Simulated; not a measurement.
A set of 12 reactions (ligand exchange), with CCSD(T)/CBS values in kJ/mol:

| reaction | ΔE |
| --- | --- |
| `FC[CH](Cl)[GeH3]` + `N[SiH](F)F` → `F[SiH](F)[NH][GeH3]` + `FCCCl` | -29.6 |
| `COB(C)Br` + `O[SiH3]` → `COB(C)O[SiH3]` + HBr | -41.8 |
| `FB([SiH3])Br` + H–F → `FB(F)[SiH3]` + HBr | -65.6 |
| `[CH3][SnH2][CH2][SiH3]` + `NC(N)O` → `NC(O)N[SiH3]` + `[CH3][SnH2][CH3]` | -39.1 |
| `F[SiH](F)[GeH3]` + `[NH2][GeH3]` → `F[SiH](F)[NH][GeH3]` + GeH₄ | -89.1 |
| `C=C=[N][AlH2]` + `OP[SiH3]` → `O[P]([AlH2])[SiH3]` + `C=C=N` | 77.1 |
| `BN=C=N` + `BS` → `BSB` + `N=C=N` | 46.4 |
| `FB([SiH3])Br` + `CN[SiH](O)O` → `CN([SiH3])[SiH](O)O` + `FBBr` | -68.0 |
| `OC(=S)O[SiH3]` + `C[O][GeH]([OH])[Cl]` → `C[O][GeH]([Cl])[O][SiH3]` + `OC(O)=S` | -6.4 |
| `CC(=S)[O][GeH3]` + `NC1=C[SiH2]1` → `[GeH3][NH]C1=C[SiH2]1` + `CC(O)=S` | -14.5 |
| `C=C([SiH3])BN` + CH₃NH₂ → `CNBN` + `C=C[SiH3]` | -75.7 |
| `BC[SiH](F)Cl` + `[F][Al]([F])[SH]` → `B[S][Al]([F])[F]` + `C[SiH](F)Cl` | -82.3 |

Gas-phase electronic energies from the program, PBE0-D4/def2-TZVP geometries. CBS: MP2 limit from def2 TZ/QZ plus the TZ coupled-cluster correction, frozen cores. This one scheme is used for every species. Functionals use def2-TZVPP. def2 core potentials past Kr. For Br, Ge, Sn outer-core shells are correlated without core-valence functions, which leaves a few kJ/mol of doubt a bond. Scalar relativity is left out up to krypton. Each species was taken in one conformer, which may not be the lowest. Close contacts that the SMILES don't draw, and that count in the energies: H···Al 1.92 Å in `B[S][Al]([F])[F]`.

(1) Give the mean, mean absolute and largest difference (level minus CCSD(T)/CBS, kJ/mol) for: PBE-D4, ωB97X-V, ωB97M-V, B2PLYP, PBE, r2SCAN, HF/def2-TZVPP, MP2/def2-TZVPP, SCS-MP2/def2-TZVPP, CCSD(T)/def2-TZVPP, HF/def2-QZVPP, MP2/def2-QZVPP, MP2/CBS(def2), CCSD/CBS(def2). (Estimate.)

The largest T1 diagnostic in the set is 0.017, for `N=C=N` (customary mark 0.02).

CCSD(T)/CBS is a level of theory with its own doubt, and the functionals carry their triple-zeta basis error, so these figures describe this set and don't rank the functionals.

## Answers

(1) The program gave:
| level | mean | mean absolute | largest |
| --- | --- | --- | --- |
| PBE-D4 | 3.8 | 6.9 | 19.3 |
| ωB97X-V | -0.8 | 3.6 | -11.5 |
| ωB97M-V | -1.0 | 3.3 | -10.8 |
| B2PLYP | -0.2 | 5.1 | -12.2 |
| PBE | 4.2 | 7.9 | 22.1 |
| r2SCAN | 0.4 | 3.9 | 9.0 |
| HF/def2-TZVPP | -4.4 | 14.7 | -27.3 |
| MP2/def2-TZVPP | -0.5 | 3.3 | -10.4 |
| SCS-MP2/def2-TZVPP | -1.5 | 4.8 | 12.8 |
| CCSD(T)/def2-TZVPP | -1.4 | 2.3 | -6.8 |
| HF/def2-QZVPP | -4.8 | 15.5 | -28.2 |
| MP2/def2-QZVPP | 0.2 | 3.4 | -9.8 |
| MP2/CBS(def2) | 1.0 | 3.7 | -8.6 |
| CCSD/CBS(def2) | -0.4 | 2.1 | 5.4 |

Wall times of runs on species here (2 to 15 atoms): PBE-D4/def2-TZVPP single point (45 runs), 0.2 to 15 s each on 2 to 4 threads, plus one NVIDIA H100 GPU for 4 of the runs; B97M-V/def2-TZVPP single point (36 runs), 0.45 to 19 s each on 2 to 4 threads; MP2/def2-QZVPP single point (36 runs), 3.8 to 69 s each on 2 to 4 threads, plus one NVIDIA H100 GPU for 5 of the runs; PBE0-D4/def2-TZVP vibrational analysis (36 runs), 1.2 s to 5.1 min each on 2 to 4 threads. They ran on various AMD EPYC, Arm Neoverse and Intel Xeon processors (where recorded). Some hosts and some GPUs were shared with other jobs. The program was a development build.
